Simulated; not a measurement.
Orthosilicic acid + `CBO[SiH2]F` → `O[Si](O)(O)O[SiH2]F` + `CBO`  (redistribution)

Program: an electronic-structure code. Geometries: PBE0-D4/def2-TZVP. ΔE: electronic, gas phase. CCSD(T)/CBS adds triple-zeta CCSD(T) − MP2 to the extrapolated MP2 energy (def2 sets, frozen cores). This one scheme is used for every species. DFT in def2-TZVPP. B3LYP here is the variant with VWN-RPA as its local correlation; programs differ in this. One conformer a species, not always the lowest.

`O[Si](O)(O)O`:

```xyz
9

O     0.923    0.608    1.199
Si    0.000    0.000    0.000
O     0.604    0.596   -1.393
O    -1.576    0.418    0.034
O     0.049   -1.622    0.160
H     1.231    1.509    1.088
H     0.025    0.572   -2.156
H    -2.140   -0.081    0.627
H     0.883   -2.001    0.441
```

`CBO[SiH2]F`:

Z-matrix (Å, degrees):
```
C
B 1 1.556
H 1 1.096 2 110.0
H 1 1.096 2 109.7 3 -115.1
H 1 1.091 2 113.8 3 122.6
O 2 1.363 1 120.6 3 -123.2
H 2 1.207 1 121.5 3 56.6
Si 6 1.637 2 131.8 1 -177.5
F 8 1.591 6 108.3 2 101.6
H 8 1.479 6 110.8 2 -16.6
H 8 1.475 6 108.1 2 -141.8
```

`O[Si](O)(O)O[SiH2]F`:

```xyz
12

O     1.797    0.281   -0.934
Si    0.179    0.427   -0.851
O    -0.401    1.874   -1.327
O    -0.482   -0.690   -1.829
O    -0.184    0.217    0.720
Si   -0.273   -0.847    1.938
F    -1.765   -1.402    2.025
H     2.184    0.213   -1.807
H    -0.293    2.616   -0.731
H    -1.386   -0.545   -2.113
H     0.008   -0.140    3.203
H     0.616   -2.004    1.706
```

`CBO`:

Z-matrix (Å, degrees):
```
C
B 1 1.559
H 1 1.096 2 110.2
H 1 1.092 2 113.4 3 122.1
H 1 1.096 2 110.2 3 -115.8
O 2 1.357 1 119.4 3 -122.1
H 2 1.207 1 121.8 3 57.8
H 6 0.960 2 113.1 1 180.0
```

```tsv
level	ΔE (kJ/mol)
PBE0-D4	-24.5
B3LYP-D4	-25.9
B3LYP	-22.8
HF/def2-TZVPP	-23.6
MP2/def2-TZVPP	-22.9
SCS-MP2/def2-TZVPP	-23.3
CCSD/def2-TZVPP	-23.6
MP2/CBS(def2)	-22.5
```

Task: What does CCSD(T)/CBS give? (Estimate.)

Result: the program gave: -23.0 kJ/mol. The listed levels differ from it by -1.5, -2.9, 0.2, -0.6, 0.1, -0.3, -0.6, 0.5 kJ/mol.

Largest T1 diagnostic among the species: 0.012.

The D4 term adds −3.2 kJ/mol with B3LYP and −2.0 kJ/mol with PBE0; it sums over pairs of atoms, weighted by their polarisabilities, and B3LYP, whose exchange is more repulsive, gets the larger term.

CCSD(T)/CBS has its own doubt, a few kJ/mol and more with outer-core shells, so smaller differences from it don't rank the levels.

Wall-clock times of runs on species here (8 to 12 atoms): PBE0-D4/def2-TZVPP single point (4 runs), 1.2 to 20 s each on 2 to 4 threads, plus one NVIDIA H100 GPU for one of the runs; B3LYP-D4/def2-TZVPP single point (4 runs), 1.6 to 14 s each on 2 to 4 threads, plus one NVIDIA H100 GPU for one of the runs; CCSD(T)/def2-TZVPP single point (4 runs), 10 s to 2.5 min each on 2 to 4 threads, plus one NVIDIA H100 GPU for 2 of the runs; PBE0-D4/def2-TZVP relaxation (4 runs), 9.5 s to 3.6 min each on 2 to 4 threads, plus one NVIDIA H100 GPU for one of the runs; PBE0-D4/def2-TZVP vibrational analysis (2 runs), 39 s to 4.1 min each on 2 threads. The processor was Arm Neoverse V1 (where recorded). Some hosts and some GPUs were shared, and the program was a development build.
